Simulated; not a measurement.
Reactions of `CNB(F)[SiH2]Cl`.

Gas-phase electronic energies from the program, PBE0-D4/def2-TZVP geometries. CCSD(T)/CBS adds triple-zeta CCSD(T) − MP2 to the extrapolated MP2 energy (def2 sets, frozen cores). This one scheme is used for every species. Double bonds are as drawn, so ΔE can hold a change between cis and trans. Functionals use def2-TZVPP. B3LYP here is the variant with VWN-RPA as its local correlation; programs differ in this. For As outer-core shells are correlated without core-valence functions, which leaves a few kJ/mol of doubt a bond. Scalar relativity is left out up to krypton. Each species was taken in one conformer, which may not be the lowest.

| reaction | B3LYP-D4 (kJ/mol) | ωB97M-V (kJ/mol) | MP2/CBS(def2) (kJ/mol) | PBE0-D4 (kJ/mol) | CCSD(T)/CBS(def2) (kJ/mol) |
| --- | --- | --- | --- | --- | --- |
| `CNB(F)[SiH2]Cl` + `CC#C[SiH3]` → `CC#C[SiH2]Cl` + `CNB(F)[SiH3]` | 7 | 7 | 8 | 7 | 7 |
| `CNB(F)[SiH2]Cl` + `[SiH3]N[SiH3]` → `[SiH3]N[SiH2]Cl` + `CNB(F)[SiH3]` | -9 | -9 | -7 | -10 | -8 |
| `CNB(F)[SiH2]Cl` + `BCS` → `CNB(F)S` + `BC[SiH2]Cl` | -139 | -147 | -153 | -141 | -144 |
| `CNB(F)[SiH2]Cl` + `C=CN[SiH2]Cl` → `C=CN([SiH2]Cl)[SiH2]Cl` + `CNBF` | -67 | -71 | -81 | -58 | -72 |
| `CNB(F)[SiH2]Cl` + `FCN[SiH3]` → `FCN[SiH2]Cl` + `CNB(F)[SiH3]` | -3 | -4 | -2 | -5 | -3 |
| `CNB(F)[SiH2]Cl` + `O/C=C\F` → `CNB(F)F` + `O/C=C/[SiH2]Cl` | -241 | -248 | -265 | -238 | -250 |
| `CNB(F)[SiH2]Cl` + `N[AsH2]` → `FB[SiH2]Cl` + `CN[AsH]N` | 180 | 181 | 177 | 184 | 177 |
| `CNB(F)[SiH2]Cl` + `C[SiH2]P` → `CNB(F)[SiH3]` + `P[SiH2]CCl` | 176 | 179 | 186 | 177 | 179 |
| `CNB(F)[SiH2]Cl` + `CCF` → `CNBF` + `FCC[SiH2]Cl` | -6 | -14 | -16 | -4 | -10 |
| `CNB(F)[SiH2]Cl` + `[OH][Al]([OH])[F]` → `C[O][Al]([OH])[F]` + `NB(F)[SiH2]Cl` | 27 | 29 | 37 | 31 | 33 |

Largest T1 diagnostic: 0.013, for `CNB(F)[SiH3]`.

Wall-clock times of runs on species here (6 to 14 atoms): PBE0-D4/def2-TZVPP single point (27 runs), 1.3 to 5.5 s each on 2 to 4 threads, plus one NVIDIA H100 GPU for 2 of the runs; PBE0-D4/def2-TZVP vibrational analysis (20 runs), 30 s to 4 min each on 2 to 4 threads, plus one NVIDIA H100 GPU for one of the runs. They ran on various AMD EPYC, Arm Neoverse and Intel Xeon processors (where recorded). Some hosts and some GPUs were shared, and the program was a development build.
